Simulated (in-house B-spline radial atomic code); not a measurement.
**Binding energies in Hf**

NIST's tabulated ground configuration is [Xe] 4f14 5d2 6s2; each binding energy is the energy of the ion with one electron taken from that subshell, relaxed, less that of the parent. All numbers are computed (Dirac-Hartree-Fock, average of configuration; Fermi nucleus of rms radius 5.347 fm) with a radial B-spline atomic code at the basis-set limit, not measured. Energies include first-order Breit, QED and recoil terms.

| subshell | X-ray name | binding energy (eV) | -ε (eV) | relaxation (eV) |
| --- | --- | --- | --- | --- |
| 1s | K | 65346.5 | 65754.1 | 88.8 |
| 2s | L1 | 11284.6 | 11377.5 | 54.1 |
| 2p1/2 | L2 | 10745.2 | 10841.7 | 58.4 |
| 3s | M1 | 2612.1 | 2651.4 | 31.7 |
| 3p1/2 | M2 | 2375 | 2414.7 | 32.6 |
| 3p3/2 | M3 | 2119.1 | 2154.6 | 31.1 |
| 4s | N1 | 548.9 | 564.7 | 14.1 |
| 4p1/2 | N2 | 451.2 | 466.5 | 13.9 |
| 4p3/2 | N3 | 392.9 | 406.4 | 12.8 |
| 5s | O1 | 76.37 | 80.34 | 3.73 |
| 5p1/2 | O2 | 46.09 | 49.57 | 3.34 |
| 5p3/2 | O3 | 38.36 | 41.34 | 2.94 |
| 4f5/2 | N6 | 22.32 | 32.17 | 9.99 |
| 4f7/2 | N7 | 20.66 | 30.22 | 9.76 |
| 6s | P1 | 6.19 | 6.52 | 0.32 |
| 5d | O4,5 | 5.44 | 6.54 | 1.12 |

Relaxation = -ε minus the binding energy without Breit, QED and recoil terms.

Emission lines follow as differences of binding energies, with λ = 12398.42 eV·Å / E:

```
 line       holes  energy (eV)  wavelength (Å)
 K-L2  1s → 2p1/2      54601.3         0.22707
 K-M3  1s → 3p3/2      63227.4         0.19609
L1-M3  2s → 3p3/2       9165.5          1.3527
```

(1) What does it cost to remove both a 4s and a 4p1/2 electron?

(2) What does it cost to remove both a 3s and a 5d electron?

(3) What does it cost to remove both a 2p1/2 and a 4p3/2 electron?

Results:

(1) 1020.1 eV, which is 20.03 eV more than the two single binding energies together.

(2) 2628.3 eV, which is 10.84 eV more than the two single binding energies together.

(3) 11168 eV, which is 30.22 eV more than the two single binding energies together.

Time and hardware: 35 timed runs behind this needed 1.8 to 2.6 s of wall time each (median 2.1 s), on one thread (processor not recorded).
